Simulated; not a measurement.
Reactions of C$_{2}$H$_{5}$BSe, SMILES `C=CB[SeH]`.

Calculated with an electronic-structure code (gas phase, PBE0-D4/def2-TZVP geometries, no zero-point term in ΔE). CCSD(T)/CBS adds triple-zeta CCSD(T) − MP2 to the extrapolated MP2 energy (def2 sets, frozen cores). This one scheme is used for every species. Functionals use def2-TZVPP. For Br, Ge, Se outer-core shells are correlated without core-valence functions, which leaves a few kJ/mol of doubt a bond. Scalar relativity is left out up to krypton. Each species was taken in one conformer, which may not be the lowest.

| reaction | CCSD(T)/CBS(def2) (kJ/mol) |
| --- | --- |
| `C=CB[SeH]` + `O=CCOCO` → `OCOB[SeH]` + `C=CCC=O` | -135 |
| `C=CB[SeH]` + H–F → `FB[SeH]` + ethylene | ? |
| `C=CB[SeH]` + `BBCl` → `BBB[SeH]` + `C=CCl` | 160 |
| `C=CB[SeH]` + H₂ → `BC=C` + H₂Se | 75 |
| `C=CB[SeH]` + `[CH2]1[CH2][GeH2]1` → `[SeH][CH]1[CH2][GeH2]1` + `BC=C` | 133 |
| `C=CB[SeH]` + `C=N[SiH](F)F` → `C=NB[SeH]` + `C=C[SiH](F)F` | ? |
| `C=CB[SeH]` + `C[SiH3]` → `C=CBC[SiH3]` + H₂Se | 76 |
| `C=CB[SeH]` + `C[SiH]1CO1` → `C[Si]1([SeH])CO1` + `BC=C` | ? |
| `C=CB[SeH]` + `C=[CH][AlH][NH2]` → `[NH2][AlH][SeH]` + `C=CBC=C` | -55 |
| `C=CB[SeH]` + HBr → `C=CBBr` + H₂Se | -3 |

Task: Fill in the missing values. (Best estimate.)

Result: the program gave: `C=CB[SeH]` + H–F → `FB[SeH]` + ethylene: -95.9 kJ/mol; `C=CB[SeH]` + `C=N[SiH](F)F` → `C=NB[SeH]` + `C=C[SiH](F)F`: -11.8 kJ/mol; `C=CB[SeH]` + `C[SiH]1CO1` → `C[Si]1([SeH])CO1` + `BC=C`: +17.9 kJ/mol.

Largest T1 diagnostic: 0.014, for `BBB[SeH]`.

Wall-clock times of runs on species here (2 to 14 atoms): PBE0-D4/def2-TZVPP single point (27 runs), 0.05 to 16 s each; PBE0-D4/def2-TZVP relaxation (27 runs), 0.15 s to 2.5 min each; PBE0-D4/def2-TZVP vibrational analysis (20 runs), 0.15 s to 3.5 min each; CCSD(T)/def2-TZVPP single point (27 runs), 0.1 s to 7 min each. They ran on 2 to 4 threads of various AMD EPYC, Arm Neoverse and Intel Xeon processors (where recorded). Some hosts were shared with other jobs. The program was a development build.
